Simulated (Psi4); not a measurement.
HF2O, charge +1, singlet, geometry from GFN2-xTB; BLYP/6-31+G*, TDA run with Psi4.

Here is a job for Psi4.
```
memory 2 GB

molecule mol {
1 1
  F    -0.021022    1.090998   -0.294972
  O     0.159189    0.002840    0.494662
  F    -0.050006   -1.095741   -0.273088
  H    -0.634258    0.019968    1.155242
symmetry c1
}

set basis 6-31+g*
set reference rks
set puream true
set save_jk true
set tdscf_states [5]
set tdscf_tda true
set d_convergence 1e-8

energy('td-blyp')
print_variables()
```

Write the output that Psi4 gives for this input, abridged.


```
   => Loading Basis Set <=

    Name: 6-31+G*
    Role: ORBITAL
    Keyword: BASIS

         ---------------------------------------------------------
                                   SCF
               by Justin Turney, Rob Parrish, Andy Simmonett
                          and Daniel G. A. Smith
                              RKS Reference
         ---------------------------------------------------------

  ==> Geometry <==

    Molecular point group: c1
    Full point group: C1

    Geometry (in Angstrom), charge = 1, multiplicity = 1:

       Center              X                  Y                   Z               Mass
    ------------   -----------------  -----------------  -----------------  -----------------
         F           -0.031159807219     1.091444542203    -0.263774021749    18.998403162730
         O            0.149051192781     0.003286542203     0.525859978251    15.994914619570
         F           -0.060143807219    -1.095294457797    -0.241890021749    18.998403162730
         H           -0.644395807219     0.020414542203     1.186439978251     1.007825032230

  Running in c1 symmetry.

  Rotational constants: A =      1.84754  B =      0.36507  C =      0.31322 [cm^-1]
  Rotational constants: A =  55387.75481  B =  10944.52196  C =   9390.15527 [MHz]
  Nuclear repulsion =   84.875852354751686

  Charge       = 1
  Multiplicity = 1
  Electrons    = 26
  Nalpha       = 13
  Nbeta        = 13

  ==> Algorithm <==

  SCF Algorithm Type is DF.
  DIIS enabled.
  MOM disabled.
  Fractional occupation disabled.
  Guess Type is SAD.
  Energy threshold   = 1.00e-06
  Density threshold  = 1.00e-08
  Integral threshold = 1.00e-12

  ==> Primary Basis <==

  Basis Set: 6-31+G*
    Blend: 6-31+G*
    Number of shells: 26
    Number of basis functions: 56
    Number of Cartesian functions: 59
    Spherical Harmonics?: true
    Max angular momentum: 2

  ==> DFT Potential <==

   => LibXC <=

    Version 7.1.2
    S. Lehtola, C. Steigemann, M. J. T. Oliveira, and M. A. L. Marques,  SoftwareX 7, 1–5 (2018) (10.1016/j.softx.2017.11.002)

   => Composite Functional: BLYP <=

    BLYP GGA Exchange-Correlation Functional

    P.J. Stephens et. al., J. Phys. Chem., 98, 11623-11627, 1994
    B. Miehlich et. al., Chem. Phys. Lett., 157(3), 200-206 1989

    Deriv               =              1
    GGA                 =           TRUE
    Meta                =          FALSE

    Exchange Hybrid     =          FALSE
    MP2 Hybrid          =          FALSE

   => Exchange Functionals <=

    1.0000     XC_GGA_X_B88

   => Correlation Functionals <=

    1.0000     XC_GGA_C_LYP

   => LibXC Density Thresholds  <==

    XC_GGA_C_LYP:  1.00E-14
    XC_GGA_X_B88:  1.00E-15

   => Molecular Quadrature <=

    Radial Scheme          =       TREUTLER
    Pruning Scheme         =           NONE
    Nuclear Scheme         =       TREUTLER

    Blocking Scheme        =         OCTREE
    BS radius alpha        =              1
    Pruning alpha          =              1
    Radial Points          =             75
    Spherical Points       =            302
    Total Points           =          88619
    Total Blocks           =            712
    Max Points             =            255
    Max Functions          =             55
    Weights Tolerance      =       1.00E-15

   => Loading Basis Set <=

    Name: (6-31+G* AUX)
    Role: JKFIT
    Keyword: DF_BASIS_SCF

  ==> Integral Setup <==

  SCF_SUBTYPE=INCORE selected. In-core MEM_DF algorithm will be used.
  Using in-core AOs.

  ==> MemDFJK: Density-Fitted J/K Matrices <==

    J tasked:                   Yes
    K tasked:                    No
    wK tasked:                   No
    Algorithm:                 Core
    Schwarz Cutoff:           1E-12
    Mask sparsity (%):       0.0638
    Fitting Condition:        1E-10

   => Auxiliary Basis Set <=

  Basis Set: (6-31+G* AUX)
    Blend: HEAVY-AUG-CC-PVDZ-JKFIT
    Number of shells: 93
    Number of basis functions: 281
[...]
  @DF-RKS Final Energy:  -274.83820778422148
    Total Energy =                       -274.8382077842214812
[...]

  => Iterations <=
                           Max[D[value]]     Max[|R|]   # vectors
  DavidsonSolver iter   1:   2.68191e-01  7.85136e-02     20
  DavidsonSolver iter   2:   3.97217e-03  8.25493e-03     25
  DavidsonSolver iter   3:   3.43572e-05  7.80103e-04     30
  DavidsonSolver iter   4:   3.10192e-07  8.18932e-05     35
  DavidsonSolver iter   5:   3.34682e-09  4.36137e-06     40
  DavidsonSolver iter   6:   8.71064e-12  1.86060e-07     42      Converged

******************************************************************************************
**********                               WARNING                                **********
**********  Length-gauge rotatory strengths are **NOT** gauge-origin invariant  **********
******************************************************************************************

                                    Excitation Energy         Total Energy        Oscillator Strength             Rotatory Strength
     #   Sym: GS->ES (Trans)        au              eV              au          au (length)    au (velocity)    au (length)    au (velocity)
    ---- -------------------- --------------- --------------- --------------- --------------- --------------- --------------- ---------------
     1        A->A (1 A)       0.19243         5.23625        -274.64578       0.0003          0.0101          0.0000         -0.0000
     2        A->A (1 A)       0.22513         6.12611        -274.61308       0.0017          0.0002          0.0000         -0.0000
     3        A->A (1 A)       0.25170         6.84924        -274.58650       0.0005          0.0000          0.0000          0.0000
     4        A->A (1 A)       0.25804         7.02159        -274.58017       0.0003          0.0004          0.0000          0.0000
     5        A->A (1 A)       0.26418         7.18881        -274.57402       0.0167          0.0002         -0.0000         -0.0000

Contributing excitations
Only contributions with abs(coeff) > 1.00e-01 will be printed:

Excited State    1 (1 A):   0.19243 au   236.78 nm f = 0.0003
  Sums of squares: Xssq =  1.000000e+00
     13a  ->  14a     0.991511 (98.309%)

Excited State    2 (1 A):   0.22513 au   202.39 nm f = 0.0017
  Sums of squares: Xssq =  1.000000e+00
     10a  ->  15a     0.119175 ( 1.420%)
     11a  ->  14a    -0.368791 (13.601%)
     12a  ->  14a    -0.105117 ( 1.105%)
     13a  ->  15a     0.914454 (83.623%)

Excited State    3 (1 A):   0.25170 au   181.02 nm f = 0.0005
  Sums of squares: Xssq =  1.000000e+00
     11a  ->  14a    -0.854976 (73.098%)
     12a  ->  14a     0.406217 (16.501%)
     13a  ->  15a    -0.309296 ( 9.566%)

Excited State    4 (1 A):   0.25804 au   176.58 nm f = 0.0003
  Sums of squares: Xssq =  1.000000e+00
     10a  ->  14a     0.887268 (78.724%)
     11a  ->  15a    -0.121321 ( 1.472%)
     12a  ->  15a    -0.441768 (19.516%)

Excited State    5 (1 A):   0.26418 au   172.47 nm f = 0.0167
  Sums of squares: Xssq =  1.000000e+00
     10a  ->  15a     0.382915 (14.662%)
     11a  ->  14a     0.362153 (13.116%)
     12a  ->  14a     0.817858 (66.889%)
     13a  ->  15a     0.186221 ( 3.468%)

******************************************************************************************
**********                               WARNING                                **********
**********       The names of excited state variables changed between 1.5       **********
**********     and 1.6. For a quick solution, remove the symmetry specifier     **********
**********   from the variable name. For full details, see 'Notes on Psivars'   **********
**********                        in the documentation.                         **********
******************************************************************************************

  Variable Map:
  ----------------------------------------------------------------------------
[...]
  Array Variable Map:
  ----------------------------------------------------------------------------
[...]
[...]
```
